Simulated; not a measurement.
Born–Oppenheimer molecular dynamics of BF$_{3}$H$_{2}$ (6 atoms, charge 0, multiplicity 1). It starts at the highest image of a converged band. Of that band: Neighbouring images differ by up to 1.4 eV, so the band resolves the path poorly. A vibrational analysis at the climbing image gives one clearly imaginary mode, 1169i cm⁻¹: a first-order saddle point.

Method: RKS PBE0/def2-SVP.

- ensemble: NVE (velocity Verlet)
- time step: 0.5 fs
- steps asked: 200
- starting velocities drawn for: 100 K
- seed: 5151

Frames 1 fs apart, positions in Å, forces in eV/Å.

Velocities at 60 fs (Å/ps):

```
B -0.55 3.03 15.04
F 0.30 5.94 -6.50
F -1.01 0.92 0.84
F 0.98 0.32 0.21
H 3.51 -89.37 -9.34
H -2.81 -78.50 -49.23
```

```xyz
6
Properties=species:S:1:pos:R:3:forces:R:3 time_fs=60 energy_less_start_eV=-1.031 T=2095
B 0.015 -0.069 0.138 0.05 5.16 3.47
F 0.002 0.482 1.459 0.12 -2.41 -2.56
F 1.154 0.099 -0.473 0.13 -1.37 -0.36
F -1.137 0.034 -0.451 -0.30 -1.38 -0.55
H 0.028 -5.054 -0.520 -0.25 1.48 0.47
H 0.141 -5.733 -0.737 0.25 -1.48 -0.47
6
Properties=species:S:1:pos:R:3:forces:R:3 time_fs=61 energy_less_start_eV=-1.132 T=2288
B 0.014 -0.064 0.155 0.07 5.08 2.70
F 0.003 0.487 1.452 0.11 -2.28 -2.13
F 1.153 0.100 -0.472 -0.04 -1.40 -0.19
F -1.136 0.034 -0.451 -0.14 -1.39 -0.38
H 0.030 -5.136 -0.527 -0.13 0.81 0.31
H 0.139 -5.818 -0.788 0.13 -0.81 -0.31
6
Properties=species:S:1:pos:R:3:forces:R:3 time_fs=62 energy_less_start_eV=-1.237 T=2491
B 0.013 -0.054 0.174 0.07 4.83 1.69
F 0.003 0.491 1.444 0.09 -2.05 -1.52
F 1.152 0.100 -0.472 -0.22 -1.40 0.01
F -1.135 0.033 -0.451 0.05 -1.38 -0.18
H 0.032 -5.212 -0.531 0.05 -0.36 -0.16
H 0.139 -5.910 -0.842 -0.05 0.36 0.16
6
Properties=species:S:1:pos:R:3:forces:R:3 time_fs=63 energy_less_start_eV=-1.307 T=2628
B 0.013 -0.040 0.194 0.06 4.41 0.42
F 0.004 0.494 1.435 0.08 -1.70 -0.68
F 1.151 0.099 -0.471 -0.39 -1.36 0.21
F -1.135 0.032 -0.452 0.25 -1.34 0.05
H 0.033 -5.290 -0.537 0.17 -1.14 -0.57
H 0.138 -6.000 -0.895 -0.17 1.14 0.57
6
Properties=species:S:1:pos:R:3:forces:R:3 time_fs=64 energy_less_start_eV=-1.368 T=2745
B 0.013 -0.021 0.215 0.03 3.77 -1.14
F 0.004 0.497 1.426 0.06 -1.19 0.44
F 1.149 0.097 -0.470 -0.54 -1.30 0.42
F -1.134 0.030 -0.452 0.44 -1.27 0.28
H 0.036 -5.379 -0.548 0.18 -1.29 -0.72
H 0.135 -6.079 -0.942 -0.18 1.29 0.72
6
Properties=species:S:1:pos:R:3:forces:R:3 time_fs=65 energy_less_start_eV=-1.420 T=2843
B 0.012 0.000 0.234 0.00 2.92 -2.96
F 0.005 0.498 1.417 0.04 -0.55 1.85
F 1.148 0.095 -0.469 -0.66 -1.20 0.61
F -1.132 0.027 -0.452 0.61 -1.17 0.50
H 0.041 -5.480 -0.566 0.11 -0.81 -0.51
H 0.131 -6.146 -0.983 -0.11 0.81 0.51
6
Properties=species:S:1:pos:R:3:forces:R:3 time_fs=66 energy_less_start_eV=-1.414 T=2832
B 0.012 0.024 0.252 -0.02 1.91 -4.95
F 0.005 0.500 1.409 0.03 0.19 3.49
F 1.146 0.092 -0.468 -0.73 -1.07 0.76
F -1.131 0.024 -0.452 0.73 -1.03 0.69
H 0.047 -5.589 -0.588 -0.02 0.14 0.10
H 0.126 -6.205 -1.019 0.02 -0.14 -0.10
6
Properties=species:S:1:pos:R:3:forces:R:3 time_fs=67 energy_less_start_eV=-1.340 T=2692
B 0.012 0.050 0.264 -0.05 0.88 -6.84
F 0.006 0.501 1.402 0.01 0.92 5.16
F 1.143 0.089 -0.466 -0.76 -0.92 0.85
F -1.129 0.020 -0.451 0.80 -0.87 0.83
H 0.053 -5.696 -0.610 -0.13 1.05 0.82
H 0.121 -6.266 -1.056 0.13 -1.05 -0.82
6
Properties=species:S:1:pos:R:3:forces:R:3 time_fs=68 energy_less_start_eV=-1.293 T=2602
B 0.011 0.076 0.271 -0.08 -0.03 -8.25
F 0.006 0.503 1.398 -0.01 1.48 6.49
F 1.141 0.085 -0.464 -0.71 -0.75 0.87
F -1.127 0.015 -0.450 0.79 -0.70 0.89
H 0.058 -5.794 -0.624 -0.12 1.08 0.95
H 0.117 -6.336 -1.101 0.12 -1.08 -0.95
6
Properties=species:S:1:pos:R:3:forces:R:3 time_fs=69 energy_less_start_eV=-1.328 T=2668
B 0.011 0.103 0.270 -0.11 -0.64 -8.77
F 0.007 0.506 1.398 -0.02 1.74 7.11
F 1.138 0.081 -0.462 -0.58 -0.58 0.80
F -1.124 0.011 -0.448 0.71 -0.53 0.86
H 0.061 -5.882 -0.629 -0.03 0.26 0.25
H 0.114 -6.416 -1.154 0.03 -0.26 -0.25
6
Properties=species:S:1:pos:R:3:forces:R:3 time_fs=70 energy_less_start_eV=-1.410 T=2827
B 0.010 0.129 0.262 -0.14 -0.89 -8.15
F 0.007 0.509 1.401 -0.02 1.67 6.79
F 1.135 0.076 -0.459 -0.37 -0.41 0.63
F -1.121 0.006 -0.447 0.54 -0.37 0.73
H 0.064 -5.967 -0.632 0.05 -0.56 -0.61
H 0.112 -6.498 -1.210 -0.05 0.56 0.61
6
Properties=species:S:1:pos:R:3:forces:R:3 time_fs=71 energy_less_start_eV=-1.534 T=3066
B 0.010 0.154 0.246 -0.18 -0.86 -6.49
F 0.008 0.514 1.408 -0.03 1.35 5.61
F 1.131 0.072 -0.455 -0.06 -0.27 0.36
F -1.118 0.001 -0.444 0.27 -0.22 0.51
H 0.068 -6.058 -0.641 0.07 -0.93 -1.11
H 0.109 -6.576 -1.259 -0.07 0.93 1.11
```

Of the whole run (100 fs, mean temperature of the second half 2787 K): The conserved energy stayed within 0.45 meV per atom of its start (net change -0.18 meV per atom), so the integration is sound. The kinetic energy rose, since the run started high on the potential surface and went downhill. It ends in pieces (BF3 + H2), so much of that is their flight and rotation, not heat. A run of 0.1 ps of so small a system gives no equilibrium averages. The orbitals stay closed-shell, which can raise the energy where a bond breaks towards radicals; this wasn't checked here.

Run time: 4.2 min on 1 thread of Arm Neoverse V2, with other jobs on the host, peak memory 0.11 GiB.
